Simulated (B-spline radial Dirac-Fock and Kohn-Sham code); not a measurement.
**Core and valence levels of Pu²⁴⁺**

System: Pu²⁴⁺ in the configuration [Xe] 4f14 5d2; nuclear rms radius 5.8948 fm (A = 244).

Calculated with a radial B-spline solver, using relaxed Dirac-Fock hole states (ΔSCF) with Breit and QED corrections and a finite nucleus. Correlation and solid-state effects are left out. Energies are counted from the vacuum level.

All terms are in eV, carry their sign (relaxation lowers the binding energy) and add up to the binding energy; ⟨r⟩ is the mean radius of the orbital in the initial state.

```csv
subshell,−ε (Koopmans),relaxation,Breit,self-energy,vacuum polarisation,binding energy,⟨r⟩ (bohr)
K (1s),123286.6,-93.91,-517.83,-372.66,95.97,122398.1,0.013
L1 (2s),23891.4,-51.49,-65.12,-61.82,15.40,23728.4,0.055
L2 (2p1/2),23051.4,-57.39,-107.56,-6.05,1.95,22882.4,0.044
L3 (2p3/2),18784.9,-50.97,-56.54,-5.71,-0.45,18671.2,0.055
M1 (3s),6594.6,-24.78,-13.18,-14.55,3.62,6545.7,0.142
M2 (3p1/2),6213.2,-26.36,-22.07,-1.80,0.51,6163.4,0.134
M3 (3p3/2),5213.1,-22.97,-10.89,-1.53,-0.14,5177.6,0.152
M4 (3d3/2),4615.3,-26.59,-9.74,0.91,-0.16,4579.7,0.131
M5 (3d5/2),4416.2,-25.47,-6.50,0.41,-0.15,4384.5,0.137
N1 (4s),2167.6,-7.23,-3.26,-3.93,0.99,2154.2,0.308
N2 (4p1/2),1992.9,-7.41,-5.45,-0.41,0.13,1979.7,0.306
N3 (4p3/2),1723.8,-5.90,-2.41,-0.35,-0.05,1715.1,0.340
N4 (4d3/2),1444.8,-6.29,-1.86,0.27,-0.05,1436.8,0.336
N5 (4d5/2),1395.0,-5.86,-1.06,0.15,-0.05,1388.2,0.347
N6 (4f5/2),1029.9,-6.69,-0.28,0.25,-0.04,?,0.331
N7 (4f7/2),1016.7,-6.45,0.08,0.20,-0.04,1010.5,0.336
O1 (5s),900.7,-0.95,-0.94,-1.12,0.28,897.9,0.615
O2 (5p1/2),822.8,-0.96,-1.49,-0.10,0.03,820.3,0.630
O3 (5p3/2),747.1,-0.72,-0.65,-0.09,-0.02,745.6,0.688
"O4,5 (5d)",629.6,-0.58,-0.32,0.06,-0.01,628.8,0.743
```

Question: Which binding energy belongs in the row of N6 (4f5/2)?

Answer: 1023.1 eV, the sum of the terms in that row (to rounding).

For the deepest level, K (1s), the Breit terms make up -0.423 % of the binding energy, QED -0.226 % and orbital relaxation -0.077 %.

Spin-orbit splittings: 2p 4211.2 eV, 3p 985.9 eV, 3d 195.2 eV, 4p 264.7 eV, 4d 48.69 eV, 4f 12.64 eV, 5p 74.63 eV.

Going to the tabulated ground configuration of the next ion removes an electron from O4,5 (5d), computed at 628.8 eV. NIST lists 637 ± 4 eV as the ionisation energy of this species (theoretical), +8.22 eV from the computed value. Where a p, d or f shell is open in either ion the computed value averages over both j values and all terms, while the table refers to the lowest levels; that difference holds spin-orbit splitting (largest in heavy or highly charged ions), term energies where several electrons share open shells, and correlation, and it can reach 10 % or more.
